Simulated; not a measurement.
Results of a calculation; reference values are marked as such.
Ce+, configuration [Xe] 4f1 5d2. Level of theory: scalar-relativistic Kohn-Sham, r2SCAN, spin-unpolarised, spherical densities, finite nucleus; meta-GGA in the generalised Kohn-Sham scheme; Fermi nuclear charge, rms radius 4.8771 fm (a radial shooting solver on a logarithmic mesh with Libxc functionals).

Radial electron density D(r) = 4 pi r^2 rho(r):

| r (bohr) | D(r) (e/bohr) |
|---|---|
| 0.001895 | 7.953 |
| 0.002589 | 12.91 |
| 0.003565 | 20.58 |
| 0.00487 | 31.12 |
| 0.006654 | 44.53 |
| 0.009163 | 59.55 |
| 0.01252 | 71.61 |
| 0.0171 | 76.37 |
| 0.02336 | 72.41 |
| 0.03217 | 67.01 |
| 0.04396 | 73.88 |
| 0.06005 | 92.78 |
| 0.08204 | 99.36 |
| 0.113 | 81.20 |
| 0.1543 | 74.63 |
| 0.2109 | 86.60 |
| 0.2881 | 65.21 |
| 0.3967 | 32.51 |
| 0.542 | 35.63 |
| 0.7404 | 30.03 |
| 1.02 | 13.31 |
| 1.393 | 8.564 |
| 1.903 | 5.763 |
| 2.6 | 2.220 |
| 3.58 | 0.5775 |
| 4.891 | 0.1413 |
| 6.682 | 0.02160 |
| 9.129 | 0.001294 |

D(r) has 4 maxima, at r = 0.0171, 0.0757, 0.214, 0.597 bohr, and minima at 0.0330, 0.141, 0.433 bohr, inside which lie 1.96, 11.19, 28.94 electrons.

Cost: the run behind this took 0.12 s of wall time on one thread of Arm Neoverse V2. The host was shared with other jobs, which can slow a run.
